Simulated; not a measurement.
All-electron atom: Lr90+ in [Ne] 3s2 3p1. Method: Dirac Kohn-Sham, BLYP, spin-unpolarised, spherical densities, finite nucleus; open shells fill j = l - 1/2 first; Fermi nuclear charge, rms radius 5.95 fm (estimated from 0.836 A^(1/3) + 0.57 fm); computed with a radial shooting solver on a logarithmic mesh with Libxc functionals.

Radial electron density D(r) = 4 pi r^2 rho(r):

| r (bohr) | D(r) (e/bohr) |
|---|---|
| 0.001151 | 50.56 |
| 0.001417 | 63.21 |
| 0.001759 | 78.56 |
| 0.002183 | 95.90 |
| 0.002709 | 114.5 |
| 0.003336 | 132.6 |
| 0.00414 | 149.5 |
| 0.005138 | 162.3 |
| 0.006326 | 168.4 |
| 0.007851 | 166.7 |
| 0.009744 | 157.5 |
| 0.012 | 144.9 |
| 0.01489 | 134.7 |
| 0.01848 | 134.5 |
| 0.02293 | 147.1 |
| 0.02824 | 164.4 |
| 0.03505 | 172.2 |
| 0.04349 | 155.4 |
| 0.05355 | 117.9 |
| 0.06646 | 76.62 |
| 0.08249 | 51.85 |
| 0.1016 | 41.49 |
| 0.126 | 30.18 |
| 0.1564 | 15.11 |
| 0.1942 | 4.431 |
| 0.239 | 0.7312 |
| 0.2967 | 0.05205 |
| 0.3682 | 0.001470 |

D(r) has 2 maxima, at r = 0.00674, 0.0342 bohr, and minima at 0.0167 bohr, inside which lie 2.25 electrons.

Timing: the calculation behind this took 0.05 s on one thread (processor not recorded).
